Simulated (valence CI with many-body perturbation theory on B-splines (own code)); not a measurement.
**E1 transitions of Og CIV**

Calculated by configuration interaction combined with many-body perturbation theory (CI+MBPT): five valence electrons over a frozen Dirac-Fock core [Ne], a basis of 9 s, 9 p, 8 d, 6 f, 3 g, 1 h functions for each j, with the one-electron correlation potential Σ1, the two-electron term Σ2, the three-electron term Σ3, Breit, model QED; selected CI, second order for the rest (own B-spline code, finite nucleus).

No measured spectrum was set against this ion. As an estimate, large intervals hold to a few tenths of a per cent, small ones and those within an open d or f shell to about a per cent. Among the levels kept, up to 630 cm⁻¹ of a level comes from second order outside the variational space, and about a tenth of that is noise between levels of different J, which matters for small intervals. The start configuration was taken from a lighter ion of the sequence.

Lines 1 to 50 of 223 in falling wavelength, among levels below 5820.0 eV, chosen from the strongest by gf and those to the six lowest levels. Wavelengths and rates use the calculated energies. Electric multipoles are in the length gauge, E1 and E2 with the static RPA response of the core. Weak lines are less certain than strong ones. Lines between different terms over intervals too small for the method are left out, as are lines whose strength nearly cancels.

Levels are named by their leading jj configuration (3d3/2^4 stands for four electrons in 3d with j = 3/2), which in mixed levels can hold well under half, so a name can repeat and another be missing. Letters in brackets count levels of one name in rising energy.

```tsv
λ vac (nm)	Upper	Lower	A (s⁻¹)	log gf	Branch %
5.446	(3s 3p1/2^2 3p3/2 3d3/2) J=5/2 [a]	(3s^2 3p1/2 3p3/2 3d3/2) J=3/2 [b]	3.74e+09	-2.00	0.3
5.045	(3s 3p1/2^2 3d3/2^2) J=5/2	(3s^2 3p1/2 3d3/2^2) J=3/2	1.22e+10	-1.55	1.6
4.478	(3s 3p1/2^2 3p3/2 3d3/2) J=7/2	(3s^2 3p1/2 3p3/2 3d3/2) J=5/2 [b]	1.88e+10	-1.35	3.2
4.450	(3s 3p1/2^2 3p3/2 3d3/2) J=3/2 [b]	(3s^2 3p1/2 3p3/2 3d3/2) J=3/2 [b]	9.07e+09	-1.97	0.0
4.111	(3s 3p1/2^2 3d3/2^2) J=1/2	(3s^2 3p1/2 3d3/2^2) J=1/2	4.92e+10	-1.60	12.3
4.045	(3s 3p1/2^2 3p3/2 3d3/2) J=1/2 [b]	(3s^2 3p1/2 3p3/2 3d3/2) J=1/2 [b]	2.08e+10	-1.99	0.0
3.925	(3s 3p1/2^2 3p3/2 3d5/2) J=9/2	(3s^2 3p1/2 3p3/2 3d5/2) J=9/2	2.62e+10	-1.22	27.5
3.911	(3s 3p1/2^2 3p3/2 3d3/2) J=5/2 [b]	(3s^2 3p1/2 3p3/2 3d3/2) J=5/2 [b]	7.64e+09	-1.98	0.0
3.891	(3s 3p1/2^2 3p3/2 3d5/2) J=7/2 [a]	(3s^2 3p1/2 3p3/2 3d5/2) J=7/2 [b]	1.98e+10	-1.44	0.2
3.846	(3s 3p1/2^2 3p3/2^2) J=5/2	(3s^2 3p1/2 3p3/2^2) J=5/2	2.48e+10	-1.48	0.1
3.819	(3s 3p1/2^2 3p3/2 3d3/2) J=5/2 [a]	(3s^2 3p1/2 3p3/2 3d3/2) J=7/2	6.00e+09	-2.10	0.5
3.817	(3s 3p1/2^2 3d3/2^2) J=3/2	(3s^2 3p1/2 3d3/2^2) J=5/2	2.15e+10	-1.73	6.0
3.790	(3s 3p1/2^2 3p3/2 3d5/2) J=7/2 [a]	(3s^2 3p1/2 3p3/2 3d5/2) J=5/2 [b]	3.08e+10	-1.28	0.4
3.708	(3s 3p1/2^2 3p3/2 3d5/2) J=9/2	(3s^2 3p1/2 3p3/2 3d5/2) J=7/2 [a]	5.41e+10	-0.95	56.6
3.693	(3s 3p1/2^2 3p3/2 3d3/2) J=3/2 [a]	(3s^2 3p1/2 3p3/2 3d3/2) J=1/2 [a]	8.28e+09	-2.17	0.1
3.684	(3s 3p1/2^2 3p3/2 3d3/2) J=3/2 [a]	(3s^2 3p1/2 3p3/2 3d3/2) J=3/2 [a]	1.93e+10	-1.80	0.2
3.667	(3s 3p1/2^2 3p3/2^2) J=5/2	(3s^2 3p1/2 3p3/2^2) J=3/2	4.29e+10	-1.28	0.1
3.665	(3s 3p1/2^2 3p3/2 3d5/2) J=5/2 [a]	(3s^2 3p1/2 3p3/2 3d5/2) J=5/2 [a]	3.87e+10	-1.33	0.1
3.657	(3s 3p1/2^2 3p3/2^2) J=3/2	(3s^2 3p1/2 3p3/2^2) J=1/2	1.57e+07	-4.90	0.0
3.655	(3s^2 3p1/2 3d3/2^2) J=5/2	(3s^2 3p1/2 3p3/2 3d3/2) J=3/2 [b]	7.99e+09	-2.02	0.0
3.622	(3s 3p1/2^2 3p3/2 3d3/2) J=1/2 [a]	(3s^2 3p1/2 3p3/2 3d3/2) J=1/2 [a]	3.69e+10	-1.84	2.7
3.620	(3s 3p1/2^2 3p3/2 3d5/2) J=7/2 [b]	(3s^2 3p1/2 3p3/2 3d5/2) J=7/2 [b]	8.17e+09	-1.89	0.0
3.614	(3s 3p1/2^2 3p3/2 3d3/2) J=1/2 [a]	(3s^2 3p1/2 3p3/2 3d3/2) J=3/2 [a]	3.16e+10	-1.91	2.3
3.612	(3s 3p1/2^2 3p3/2 3d3/2) J=5/2 [a]	(3s^2 3p1/2 3p3/2 3d3/2) J=5/2 [a]	3.91e+10	-1.34	3.2
3.598	(3s 3p1/2^2 3d3/2^2) J=5/2	(3s^2 3p1/2 3d3/2^2) J=5/2	4.27e+10	-1.30	5.6
3.597	(3s 3p1/2^2 3p3/2 3d5/2) J=5/2 [a]	(3s^2 3p1/2 3p3/2 3d5/2) J=3/2 [a]	5.28e+10	-1.21	0.2
3.595	(3s 3p1/2^2 3p3/2 3d3/2) J=7/2	(3s^2 3p1/2 3p3/2 3d3/2) J=7/2	4.00e+10	-1.21	6.9
3.585	(3s 3p1/2^2 3p3/2 3d3/2) J=3/2 [a]	(3s^2 3p1/2 3p3/2 3d3/2) J=5/2 [a]	3.26e+10	-1.60	0.3
3.561	(3s 3p1/2^2 3p3/2^2) J=1/2	(3s^2 3p1/2 3p3/2^2) J=1/2	8.22e+10	-1.50	0.1
3.532	(3s 3p1/2^2 3p3/2 3d5/2) J=7/2 [b]	(3s^2 3p1/2 3p3/2 3d5/2) J=5/2 [b]	2.00e+10	-1.52	0.0
3.530	(3s 3p1/2^2 3p3/2 3d5/2) J=1/2	(3s^2 3p1/2 3p3/2 3d5/2) J=3/2 [b]	7.42e+10	-1.56	1.2
3.516	(3s 3p1/2^2 3p3/2 3d5/2) J=3/2 [b]	(3s^2 3p1/2 3p3/2 3d5/2) J=1/2	4.67e+10	-1.46	0.0
3.492	(3s 3p1/2^2 3p3/2 3d5/2) J=3/2 [b]	(3s^2 3p1/2 3p3/2 3d5/2) J=3/2 [b]	6.07e+10	-1.35	0.1
3.426	(3s 3p1/2^2 3p3/2 3d5/2) J=3/2 [a]	(3s^2 3p1/2 3p3/2 3d5/2) J=5/2 [a]	7.44e+10	-1.28	0.3
3.411	(3s 3p1/2^2 3p3/2 3d3/2) J=7/2	(3s^2 3p1/2 3p3/2 3d3/2) J=5/2 [a]	1.09e+10	-1.82	1.9
3.399	(3s 3p1/2^2 3p3/2 3d5/2) J=7/2 [a]	(3s^2 3p1/2 3p3/2 3d5/2) J=9/2	1.87e+10	-1.59	0.2
3.367	(3s^2 3p1/2 3d3/2^2) J=5/2	(3s^2 3p1/2 3p3/2 3d3/2) J=5/2 [b]	2.78e+10	-1.55	0.0
3.367	(3s 3p1/2^2 3p3/2 3d5/2) J=3/2 [a]	(3s^2 3p1/2 3p3/2 3d5/2) J=3/2 [a]	2.01e+10	-1.86	0.1
3.363	(3s 3p1/2^2 3p3/2 3d5/2) J=5/2 [b]	(3s^2 3p1/2 3p3/2 3d5/2) J=7/2 [b]	6.61e+10	-1.17	0.1
3.358	(3s 3p1/2^2 3p3/2 3d3/2) J=5/2 [a]	(3s 3p1/2^2 3p3/2^2) J=3/2	3.15e+10	-1.50	2.6
3.357	(3s 3p1/2^2 3p3/2 3d3/2) J=1/2 [a]	(3s 3p1/2^2 3p3/2^2) J=1/2	2.48e+10	-2.08	1.8
3.353	(3s 3p1/2^2 3p3/2^2) J=3/2	(3s^2 3p1/2 3p3/2^2) J=5/2	7.03e+10	-1.32	0.1
3.334	(3s 3p1/2^2 3p3/2 3d3/2) J=3/2 [a]	(3s 3p1/2^2 3p3/2^2) J=3/2	1.91e+10	-1.90	0.2
3.312	(3s^2 3p1/2 3p3/2 3d3/2) J=3/2 [a]	(3s^2 3p1/2 3p3/2^2) J=1/2	9.80e+09	-2.19	0.0
3.305	(3s^2 3p1/2 3p3/2 3d3/2) J=1/2 [a]	(3s^2 3p1/2 3p3/2^2) J=1/2	2.00e+10	-2.18	3.5
3.297	(3s 3p1/2^2 3d3/2^2) J=3/2	(3s 3p1/2^2 3p3/2 3d3/2) J=5/2 [b]	8.91e+10	-1.24	24.7
3.287	(3s 3p1/2^2 3p3/2 3d5/2) J=5/2 [b]	(3s^2 3p1/2 3p3/2 3d5/2) J=5/2 [b]	3.86e+10	-1.43	0.1
3.237	(3s^2 3p1/2 3d3/2 3d5/2) J=7/2 [a]	(3s^2 3p1/2 3p3/2 3d5/2) J=7/2 [b]	1.44e+10	-1.74	0.2
3.235	(3s 3p1/2^2 3p3/2 3d5/2) J=7/2 [a]	(3s^2 3p1/2 3p3/2 3d5/2) J=7/2 [a]	9.72e+09	-1.91	0.1
3.228	(3s 3p1/2^2 3p3/2 3d3/2) J=3/2 [b]	(3s^2 3p1/2 3p3/2 3d3/2) J=1/2 [a]	2.92e+10	-1.74	0.0
```

**Question.** How does gf follow from A for the line at 3.228 nm?

**Answer.** gf = 1.4992 × (2J+1)_upper × A / σ², with σ = 3097565 cm⁻¹ and 2J+1 = 4: gf = 0.0183.

Timing: the calculation behind this took 2.7 min on one thread of Intel Xeon Platinum 8488C (Sapphire Rapids). The host was shared with other jobs, which can slow a run.
